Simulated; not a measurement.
Computed with an electronic-structure code on PBE0-D4/def2-TZVP structures; ΔE is electronic, products minus reactants. CCSD(T)/CBS adds triple-zeta CCSD(T) − MP2 to the extrapolated MP2 energy (def2 sets, frozen cores). Functionals use def2-TZVPP. Each species was taken in one conformer, which may not be the lowest.

Consider the ligand exchange at the Al–S bond: `C=C[SiH2][S][AlH2]` + `NC#C[SiH3]` → `[AlH2][NH]C#C[SiH3]` + `C=C[SiH2]S`.

`C=C[SiH2][S][AlH2]`:

Cartesian coordinates in Å:
```
C 0.065 -0.036 -1.921
C -0.947 0.348 -1.151
Si -0.769 1.045 0.564
S 1.260 0.966 1.234
Al 1.358 -1.174 1.649
H -0.087 -0.434 -2.920
H 1.096 0.043 -1.585
H -1.959 0.256 -1.546
H -1.169 2.477 0.583
H -1.662 0.303 1.493
H 2.764 -1.744 2.087
H 0.049 -2.049 1.511
```

`NC#C[SiH3]`:

```xyz
9

N     1.430   -1.049    1.673
C     0.649   -0.477    0.754
C    -0.033    0.018   -0.118
Si   -1.050    0.760   -1.412
H     2.042   -0.432    2.183
H     0.997   -1.752    2.251
H    -0.918    2.240   -1.364
H    -2.476    0.397   -1.203
H    -0.641    0.295   -2.764
```

`[AlH2][NH]C#C[SiH3]`:

```xyz
11

Al   -1.612   -1.194   -2.113
N    -0.829   -1.432   -0.507
C    -0.115   -0.527    0.162
C     0.528    0.325    0.739
Si    1.487    1.581    1.609
H    -2.391   -2.460   -2.645
H    -1.452    0.207   -2.811
H    -0.908   -2.319   -0.024
H     0.647    2.768    1.922
H     2.005    1.018    2.883
H     2.640    2.032    0.785
```

`C=C[SiH2]S`:

Z-matrix (Å, degrees):
```
Si
C 1 1.854
S 1 2.141 2 112.0
H 1 1.487 2 107.7 3 -123.2
H 1 1.485 2 112.2 3 115.4
C 2 1.331 1 122.0 3 120.2
H 2 1.088 1 119.2 3 -58.7
H 3 1.344 1 94.5 2 -57.1
H 6 1.087 2 121.6 1 0.6
H 6 1.086 2 122.3 1 -179.5
```

| level | ΔE (kJ/mol) |
| --- | --- |
| r2SCAN-D4 | 19.7 |
| r2SCAN | 18.9 |
| HF/CBS(def2) | 6.7 |
| CCSD/CBS(def2) | 15.8 |

Q: What does CCSD(T)/CBS give? (Best estimate.)

A: the program gave: +17.5 kJ/mol. The listed levels differ from it by 2.2, 1.4, -10.8, -1.7 kJ/mol.

Largest T1 diagnostic among the species: 0.014.

The D4 term adds +6.5 kJ/mol with B3LYP and +3.5 kJ/mol with PBE0; it sums over pairs of atoms, weighted by their polarisabilities, and B3LYP, whose exchange is more repulsive, gets the larger term. In def2-TZVPP, CCSD(T) changes the Hartree–Fock value by +5.1 kJ/mol (the triples alone add +1.7 kJ/mol) and MP2 changes it by +7.1 kJ/mol.

B3LYP here is the variant with VWN-RPA as its local correlation; programs differ in this.

CCSD(T)/CBS has its own doubt, a few kJ/mol and more with outer-core shells, so smaller differences from it don't rank the levels.

Wall times of runs on species here (9 to 12 atoms): PBE0-D4/def2-TZVPP single point (4 runs), 2.8 to 4.7 s each; r2SCAN-D4/def2-TZVPP single point (4 runs), 4.9 to 7.5 s each; PBE0-D4/def2-TZVP relaxation (4 runs), 18 to 73 s each; CCSD(T)/def2-TZVPP single point (4 runs), 71 s to 2.9 min each; PBE0-D4/def2-TZVP vibrational analysis (3 runs), 2 to 3.6 min each. They ran on 2 to 4 threads of Arm Neoverse V1. The hosts were shared, so the times are rough. The program was a development build.
